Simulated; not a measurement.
Reactions of `BC(B)[SiH3]`.

Isolated molecules relaxed with PBE0-D4/def2-TZVP; ΔE leaves out vibrations. CCSD(T)/CBS adds triple-zeta CCSD(T) − MP2 to the extrapolated MP2 energy (def2 sets, frozen cores). This one scheme is used for every species. Functionals use def2-TZVPP. For As, Br, Ga, Ge outer-core shells are correlated without core-valence functions, which leaves a few kJ/mol of doubt a bond. Scalar relativity is left out up to krypton. Each species was taken in one conformer, which may not be the lowest. Close contacts that the SMILES don't draw, and that count in the energies: H···B 1.36 Å in `B[As](C)[SiH3]`; Br···B 2.32 Å in `BCBr`.

```json
{"reaction": "`BC(B)[SiH3]` + `[ZnH2]` → `B[CH]([SiH3])[ZnH]` + BH₃", "PBE0-D4 (kJ/mol)": "15", "CCSD/CBS(def2) (kJ/mol)": "2", "B2PLYP (kJ/mol)": "4", "ωB97M-V (kJ/mol)": "13"}
{"reaction": "`BC(B)[SiH3]` + `C[AsH][SiH3]` → `B[As](C)[SiH3]` + `BC[SiH3]`", "PBE0-D4 (kJ/mol)": "-20", "CCSD/CBS(def2) (kJ/mol)": "-1", "B2PLYP (kJ/mol)": "-3", "ωB97M-V (kJ/mol)": "-5"}
{"reaction": "`BC(B)[SiH3]` + `O[SiH2][GeH2][F]` → `BO[SiH2][GeH2][F]` + `BC[SiH3]`", "PBE0-D4 (kJ/mol)": "-93", "CCSD/CBS(def2) (kJ/mol)": "-103", "B2PLYP (kJ/mol)": "-110", "ωB97M-V (kJ/mol)": "-99"}
{"reaction": "`BC(B)[SiH3]` + `BC([SiH3])Br` → `BC([SiH3])B[SiH3]` + `BCBr`", "PBE0-D4 (kJ/mol)": "-2", "CCSD/CBS(def2) (kJ/mol)": "13", "B2PLYP (kJ/mol)": "13", "ωB97M-V (kJ/mol)": "11"}
{"reaction": "`BC(B)[SiH3]` + `CB[SiH2]S` → `BS[SiH2]BC` + `BC[SiH3]`", "PBE0-D4 (kJ/mol)": "-58", "CCSD/CBS(def2) (kJ/mol)": "-57", "B2PLYP (kJ/mol)": "-64", "ωB97M-V (kJ/mol)": "-56"}
{"reaction": "`BC(B)[SiH3]` + `B[SiH2]CS` → `B[SiH2]CS[SiH3]` + `BCB`", "PBE0-D4 (kJ/mol)": "-23", "CCSD/CBS(def2) (kJ/mol)": "-25", "B2PLYP (kJ/mol)": "-27", "ωB97M-V (kJ/mol)": "-22"}
{"reaction": "`BC(B)[SiH3]` + `[OH][AlH][CH2]S` → `B[O][AlH][CH2]S` + `BC[SiH3]`", "PBE0-D4 (kJ/mol)": "-100", "CCSD/CBS(def2) (kJ/mol)": "-108", "B2PLYP (kJ/mol)": "-115", "ωB97M-V (kJ/mol)": "-105"}
{"reaction": "`BC(B)[SiH3]` + `[OH][Ga]([OH])[OH]` → `[OH][Ga]([OH])[O][SiH3]` + `BCB`", "PBE0-D4 (kJ/mol)": "-57", "CCSD/CBS(def2) (kJ/mol)": "-74", "B2PLYP (kJ/mol)": "-77", "ωB97M-V (kJ/mol)": "-66"}
{"reaction": "`BC(B)[SiH3]` + `CB(C)O` → `CB(O)[SiH3]` + `BC(B)C`", "PBE0-D4 (kJ/mol)": "107", "CCSD/CBS(def2) (kJ/mol)": "109", "B2PLYP (kJ/mol)": "107", "ωB97M-V (kJ/mol)": "113"}
```

(1) Give the CCSD(T)/CBS values in the same order. (Best estimate.)

Largest T1 diagnostic: 0.016, for `[ZnH2]`.

Results:

(1) Computed: 2, -9, -99, 9, -58, -23, -103, -67, 110 kJ/mol.

Wall times of runs on species here (3 to 15 atoms): PBE0-D4/def2-TZVPP single point (24 runs), 0.45 to 6.5 s each on 2 to 4 threads; B97M-V/def2-TZVPP single point (15 runs), 1.1 to 18 s each on 2 to 4 threads; wB97M-V/def2-TZVPP single point (24 runs), 1.5 to 24 s each on 2 to 4 threads; PBE0-D4/def2-TZVP relaxation (24 runs), 2 s to 2.6 min each on 2 to 4 threads, plus one NVIDIA H100 GPU for one of the runs; PBE0-D4/def2-TZVP vibrational analysis (15 runs), 3.5 s to 3.8 min each on 2 to 4 threads; CCSD(T)/def2-TZVPP single point (22 runs), 0.85 s to 15 min each on 2 to 4 threads, plus one NVIDIA H100 GPU for 2 of the runs. They ran on various AMD EPYC, Arm Neoverse and Intel Xeon processors (where recorded). Some hosts and some GPUs were shared with other jobs. The program was a development build.
